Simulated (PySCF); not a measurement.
Lowest empty level (eV) of eight compounds of closed-shell metals: PBE beside ωB97X, computed with PySCF for isolated molecules in the bases named; differences from unrounded values. The eight are the first of their class met in an unordered collection, after screening for sound electronic states; none was chosen by its value. Each molecule has one DFT geometry for both levels.

| molecule | basis | ωB97X |
|---|---|---|
| Al(All)(H)(OMe) (C4H9AlO), SMILES [AlH]([O]C)[CH2]C=C | def2-TZVP | 1.46 |
| Be(Br)(iPr) (C₃H₇BeBr), SMILES C[CH](C)[Be][Br] | def2-TZVP | 1.44 |
| Ga(Cl)3(OH2) (Cl₃GaH₂O), SMILES O.[Cl][Ga]([Cl])[Cl] (of its parts, which are bonded in the computed structure), neutral, multiplicity 1 | def2-TZVP | 0.87 |
| C2H6MgS, SMILES [SH][Mg][CH2]C | def2-TZVP | 0.64 |
| Al(H)2(Cl)(MeCN) (C₂H₅AlClN), SMILES N#CC.[AlH2][Cl] (of its parts, which are bonded in the computed structure), neutral, multiplicity 1 | def2-TZVP | 1.10 |
| BeH₆O₂Si₂, SMILES [O]([Be][O][SiH3])[SiH3] | def2-TZVP | 1.06 |
| AlGeH5O3, SMILES [OH][Al]([OH])[O][GeH3] | def2-TZVP | 1.23 |
| Ga(F)(Cl)2(SH2) (Cl2FGaH2S), SMILES S.[Ga]([F])([Cl])[Cl] (of its parts, which are bonded in the computed structure), neutral, multiplicity 1 | def2-TZVP | 0.97 |

**Question.** Estimate the PBE values and say how PBE differs from ωB97X over the set. (Estimate from the structure and the level; the computed values follow.)

**Answer.** 
| molecule | PBE | difference |
|---|---|---|
| Al(All)(H)(OMe) (C4H9AlO), SMILES [AlH]([O]C)[CH2]C=C | -1.34 | -2.80 |
| Be(Br)(iPr) (C₃H₇BeBr), SMILES C[CH](C)[Be][Br] | -0.99 | -2.44 |
| Ga(Cl)3(OH2) (Cl₃GaH₂O), SMILES O.[Cl][Ga]([Cl])[Cl] (of its parts, which are bonded in the computed structure), neutral, multiplicity 1 | -2.17 | -3.04 |
| C2H6MgS, SMILES [SH][Mg][CH2]C | -1.67 | -2.31 |
| Al(H)2(Cl)(MeCN) (C₂H₅AlClN), SMILES N#CC.[AlH2][Cl] (of its parts, which are bonded in the computed structure), neutral, multiplicity 1 | -2.20 | -3.30 |
| BeH₆O₂Si₂, SMILES [O]([Be][O][SiH3])[SiH3] | -1.35 | -2.42 |
| AlGeH5O3, SMILES [OH][Al]([OH])[O][GeH3] | -1.53 | -2.77 |
| Ga(F)(Cl)2(SH2) (Cl2FGaH2S), SMILES S.[Ga]([F])([Cl])[Cl] (of its parts, which are bonded in the computed structure), neutral, multiplicity 1 | -2.08 | -3.05 |
PBE lies below ωB97X in 8 and above it in 0 of the eight; the mean signed difference is -2.77 and the largest -3.30 eV.
